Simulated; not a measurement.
`CCNCN` + `BN[SiH3]` → `BN([SiH3])CC` + `NCN`  (substitution at a C–N bond)

Computed with an electronic-structure code on PBE0-D4/def2-TZVP structures; ΔE is electronic, products minus reactants. CCSD(T)/CBS is the MP2 limit (def2-TZVPP, def2-QZVPP) plus CCSD(T) − MP2 in def2-TZVPP, frozen cores. DFT in def2-TZVPP. One conformer a species, not always the lowest.

Problem. Is it downhill or uphill in electronic energy at CCSD(T)/CBS, and by how much? (Estimate.)

Solution. The program gave: Nearly level: ΔE = 0.00 eV.

Problem. What do these levels give: PBE, PBE0, HF/def2-TZVPP, MP2/def2-QZVPP, SCS-MP2/def2-QZVPP, HF/CBS(def2)? (An estimate is asked.)

Solution. The program gave: PBE 0.02, PBE0 0.04, HF/def2-TZVPP 0.11, MP2/def2-QZVPP -0.01, SCS-MP2/def2-QZVPP 0.01, HF/CBS(def2) 0.11 eV.

Largest T1 diagnostic among the species: 0.012.

The D4 term adds −0.06 eV with B3LYP and −0.03 eV with PBE0; it sums over pairs of atoms, weighted by their polarisabilities, and B3LYP, whose exchange is more repulsive, gets the larger term. In def2-TZVPP, CCSD(T) changes the Hartree–Fock value by −0.11 eV (the triples alone add −0.02 eV) and MP2 changes it by −0.12 eV.

B3LYP here is the variant with VWN-RPA as its local correlation; programs differ in this.

Wall-clock times of runs on species here (9 to 15 atoms): PBE0-D4/def2-TZVPP single point (4 runs), 1 to 7 s each; CCSD(T)/def2-TZVPP single point (4 runs), 13 s to 24 min each. They ran on 2 to 4 threads of various Arm Neoverse processors. The hosts were shared, so the times are rough. The program was a development build.
